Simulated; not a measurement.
The numbers below are computed, except where a source is named.
Ac66+, configuration [Ar] 3d5.

Level of theory: non-relativistic Kohn-Sham, LDA (Slater exchange, Perdew-Wang correlation), spin-unpolarised, spherical densities, point nucleus; relativity is left out, which matters for an element this heavy (a radial shooting solver on a logarithmic mesh with Libxc functionals).

Energy parts (eV):
total: -524400.97
kinetic: 524334.62
electron-nucleus: -1107896.15
Hartree: 65215.50
exchange-correlation: -6054.94

Orbitals (lengths in bohr, moments of r in powers of bohr; r(90%) holds 90 % of the orbital's charge):
| orbital | occ. | eigenvalue (eV) | <r> | <r^2> | r(90%) | <1/r> |
|---|---|---|---|---|---|---|
| 1s | 2 | -98439.67 | 0.01700 | 0.0003861 | 0.0302 | 88.41 |
| 2s | 2 | -20739.59 | 0.07082 | 0.005868 | 0.108 | 21.06 |
| 2p | 6 | -20237.82 | 0.05972 | 0.004306 | 0.0961 | 21.08 |
| 3s | 2 | -8126.521 | 0.1696 | 0.03266 | 0.245 | 8.686 |
| 3p | 6 | -7909.522 | 0.1600 | 0.02950 | 0.236 | 8.647 |
| 3d | 5 | -7537.205 | 0.1377 | 0.02186 | 0.210 | 8.559 |

The highest occupied level is 3d at -7537.2 eV. The density falls to 0.001 e/bohr^3 at r = 0.52 bohr. Virial ratio -V/T = 2.00013. For comparison, the ionisation energy in NIST's Atomic Spectra Database is 7600 eV (theoretical). In exact Kohn-Sham theory the highest level is minus the ionisation energy, but local and semilocal functionals leave it too shallow, through self-interaction and a potential that decays too fast; potentials with the right tail come closer.

Beside tabulated values, note that spin-unpolarised runs miss the spin-polarisation part of the exchange energy of open shells.

Timing: the run behind this took 0.07 s (wall time) on one thread (processor not recorded).
